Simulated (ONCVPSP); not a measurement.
Se (Z = 34): ONCV pseudisation with PBE, scalar-relativistic reference atom.

```
Element                 : selenium (Se)
Generator               : ONCVPSP 4.0.1
Type                    : optimised norm-conserving Vanderbilt (ONCV)
Functional              : PBE
Relativity              : scalar-relativistic
Frozen core             : [Ar] 3d10
Valence charge          : 6
Reference configuration : 4s1 4p5
Partial waves           : 4s: rc 1.20 bohr, ncon 5, nbas 9, qcut 4.9 1/bohr, 2 projectors, debl 0.6 Ha; 4p: rc 1.45 bohr, ncon 4, nbas 7, qcut 4.7 1/bohr, 2 projectors, debl 3.1 Ha; d scattering state at 0.32 Ha: rc 1.10 bohr, ncon 3, nbas 7, qcut 9.8 1/bohr, 2 projectors, debl 3.1 Ha
Local potential         : polynomial inside 0.75 bohr (lpopt 5, dvloc0 4 Ha)
Core correction         : Teter function, fcfact 5.75, rcfact 1.5
```

All-electron outer shells of the reference configuration (PBE, scalar-relativistic, ld1.x):

```json
{"shell": "3p", "level (eV)": "-154.61", "outermost node (bohr)": "0.21", "outermost maximum (bohr)": "0.50"}
{"shell": "3d", "level (eV)": "-54.72", "outermost node (bohr)": "–", "outermost maximum (bohr)": "0.45"}
{"shell": "4s", "level (eV)": "-18.11", "outermost node (bohr)": "0.70", "outermost maximum (bohr)": "1.51"}
{"shell": "4p", "level (eV)": "-7.13", "outermost node (bohr)": "0.74", "outermost maximum (bohr)": "1.80"}
```

(1) Is a potential produced?

Answers

(1) No. ONCVPSP 4.0.1 stopped with "optimize: ERROR ps0norm > uunorm, code will stop": the continuity conditions at rc already need more norm inside rc than the all-electron wave has, so norm conservation cannot be met. It happened in the s channel.

Cost: the ONCVPSP run behind this lasted 0.38 s of wall time on one thread (processor not recorded).
